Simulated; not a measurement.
The numbers below are computed, except where a source is named.
Species: the mendelevium ion Md38+. Configuration: [Kr] 4d10 4f14 5s2 5p1 (the NIST ground configuration). Code: a radial shooting solver on a logarithmic mesh with Libxc functionals. Model: non-relativistic Kohn-Sham, PBE, spin-polarised, spherical densities, point nucleus; open shells are filled with parallel spins first (spin-orbit coupling, left out, can overturn this in heavy ions); relativity is left out, which matters for an element this heavy.

Normalised radial functions P(r) = r R(r), r in bohr:

```
   r/bohr * 5s down, o 5p up (the largest magnitude, 1.58, reaches the edge; | marks zero, & curves that meet)
0.0007354                             o*
0.0009499                             o *
 0.001237                             o *
 0.001598                             o *
 0.002081                             o  *
 0.002709                             o   *
   0.0035                             |o  *
 0.004557                             |o   *
 0.005886                             |o    *
 0.007665                             | o   *
 0.009901                             |  o *
  0.01289                             |   *o
  0.01665                             | *   o
  0.02169                           * |       o
  0.02801                       *     |        o
  0.03648                    *        |       o
  0.04712                    *        |    o
  0.06135                         *  o|
  0.07989                     o       |    *
   0.1032                 o           |           *
   0.1344                     o       |          *
   0.1736                            *|   o
    0.226              *              |               o
    0.292              *              |              o
   0.3802                          o  |  *
   0.4911      o                      |                       *
   0.6395  o                          |                          *
    0.826             o               |              *
    1.076                        o    |   *
    1.389                            o|*
    1.809                             &
```

5s down: eigenvalue -1383.7 eV, 4 radial nodes at r = 0.0189, 0.0697, 0.170, 0.367 bohr, <r> = 0.581 bohr, 90 % of the charge inside 0.804 bohr. 5p up: eigenvalue -1318.0 eV, 3 radial nodes at r = 0.0593, 0.162, 0.365 bohr, <r> = 0.588 bohr, 90 % of the charge inside 0.818 bohr.

Time and hardware: the run behind this took 0.19 s (wall time) on one thread (processor not recorded).
